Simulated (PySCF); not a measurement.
The same groups moved round the core (benzothiophene methyl+silyl). Isolated molecules, 0 K electronic values unless said otherwise. Strings in code marks are SMILES. Quantity: electronic energy of isomers of C9H10SSi relative to `Cc1c([SiH3])sc2ccccc12`. Level 1: PBE-D3(BJ)/def2-TZVP // B3LYP-D3(BJ)/def2-SVP (PySCF). Level 2: B3LYP-D3(BJ)/def2-TZVP // B3LYP-D3(BJ)/def2-SVP (PySCF). B3LYP has the VWN-RPA correlation part, as in Gaussian.

```
case                      level 1 (kcal/mol)  level 2 (kcal/mol)
------------------------  ------------------  ------------------
`Cc1ccc([SiH3])c2ccsc12`                 1.7                 1.9
`Cc1cc([SiH3])cc2ccsc12`                 2.4                 2.7
`Cc1cc2ccc([SiH3])cc2s1`                 2.5                 2.7
`Cc1cc([SiH3])c2ccsc2c1`                 3.1                 3.5
`Cc1c([SiH3])ccc2ccsc12`                 3.1            withheld
`Cc1cc([SiH3])c2sccc2c1`                 3.1                 3.3
`Cc1cc2sccc2cc1[SiH3]`                   3.5                 3.9
`Cc1c([SiH3])ccc2sccc12`                 4.1                 4.6
```

Question: Fit level 2 = a + b·x to the 7 complete rows by least squares, with x = level 1 in kcal/mol. Give a, b and the rms residual, and predict the withheld value.

Answer: Means of the 7 rows: x̄ = 2.9143, ȳ = 3.2286 kcal/mol. Σ(x − x̄)² = 3.7286 and Σ(x − x̄)(y − ȳ) = 4.1871, so b = 1.123 and a = ȳ − b·x̄ = -0.04 kcal/mol. The rms residual is 0.07 kcal/mol. At x = 3.1 the line gives 3.4 kcal/mol. The run for `Cc1c([SiH3])ccc2ccsc12` gave 3.6 kcal/mol, so the line is off by 0.2 kcal/mol, more than twice the rms residual.

Codes: PySCF.
